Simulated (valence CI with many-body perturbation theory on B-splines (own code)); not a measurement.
# Bh94+: E2, M1 decay

Method: valence CI with perturbative core correlation (CI+MBPT): three valence electrons over a frozen Dirac-Fock core [Ne], a basis of 11 s, 11 p, 9 d, 7 f, 5 g, 2 h, 1 i functions for each j, with the one-electron correlation potential Σ1 (screened to all orders), the two-electron term Σ2, the three-electron term Σ3, Breit, model QED; selected single and double excitations, second order for the rest (own B-spline code, finite nucleus).

The last digits are not significant, and no measured levels were compared; by estimate large intervals hold to a few tenths of a per cent, small ones and those within an open d or f shell to about a per cent.

Lines 1 to 15 of 15 in falling wavelength, among levels below 6358.5 eV, chosen from the decays that carry over 1 % of a level's rate. Wavelengths and rates use the calculated energies. Electric multipoles are in the length gauge, E1 and E2 with the static RPA response of the core. Weak lines are less certain than strong ones. Lines between different terms over intervals too small for the method are left out, as are lines whose strength nearly cancels.

Levels are named by their leading jj configuration (3d3/2^4 stands for four electrons in 3d with j = 3/2), which in mixed levels can hold well under half, so a name can repeat and another be missing. Letters in brackets count levels of one name in rising energy.

| λ vac (Å) | Upper | Lower | Type | A (s⁻¹) | Branch % |
| --- | --- | --- | --- | --- | --- |
| 5.435 | (3s 3p3/2 3d5/2) J=9/2 | (3s 3p1/2 3d5/2) J=7/2 | M1 | 5.13e+10 | 83.6 |
| 5.435 | (3s 3p3/2 3d5/2) J=9/2 | (3s 3p1/2 3d5/2) J=7/2 | E2 | 2.96e+09 | 4.8 |
| 5.426 | (3s 3p1/2 3p3/2) J=3/2 [a] | (3s 3p1/2^2) J=1/2 | M1 | 5.34e+10 | 6.9 |
| 5.374 | (3s 3p3/2 3d5/2) J=9/2 | (3s 3p1/2 3d5/2) J=5/2 [a] | E2 | 5.66e+09 | 9.2 |
| 5.354 | (3s 3p1/2 3p3/2) J=5/2 | (3s 3p1/2^2) J=1/2 | E2 | 7.60e+09 | 15.7 |
| 5.300 | (3s^2 3p3/2) J=3/2 | (3s^2 3p1/2) J=1/2 | M1 | 5.14e+10 | 47.8 |
| 5.300 | (3s^2 3p3/2) J=3/2 | (3s^2 3p1/2) J=1/2 | E2 | 9.33e+09 | 8.7 |
| 5.272 | (3s 3p3/2 3d5/2) J=1/2 | (3s 3p1/2 3d5/2) J=3/2 | M1 | 5.22e+10 | 1.1 |
| 4.230 | (3s 3p1/2 3d3/2) J=3/2 [a] | (3s^2 3p1/2) J=1/2 | E2 | 4.70e+09 | 3.9 |
| 4.183 | (3s 3p1/2 3d3/2) J=5/2 | (3s^2 3p1/2) J=1/2 | E2 | 1.93e+10 | 22.9 |
| 4.142 | (3p1/2^2 3d3/2) J=3/2 | (3s 3p1/2^2) J=1/2 | E2 | 2.97e+10 | 7.7 |
| 3.590 | (3s 3p1/2 3d5/2) J=5/2 [b] | (3s^2 3p1/2) J=1/2 | E2 | 6.94e+10 | 3.2 |
| 3.586 | (3s 3p1/2 3d5/2) J=3/2 | (3s^2 3p1/2) J=1/2 | E2 | 7.57e+10 | 1.8 |
| 3.575 | (3p1/2^2 3d5/2) J=5/2 | (3s 3p1/2^2) J=1/2 | E2 | 5.99e+10 | 2.6 |
| 3.573 | (3s 3p3/2 3d5/2) J=1/2 | (3s^2 3p3/2) J=3/2 | E2 | 7.55e+10 | 1.5 |

Cost: the run behind this took 71 s of wall time on one thread of AMD EPYC 9R45 (Zen 5). The host was shared with other jobs.
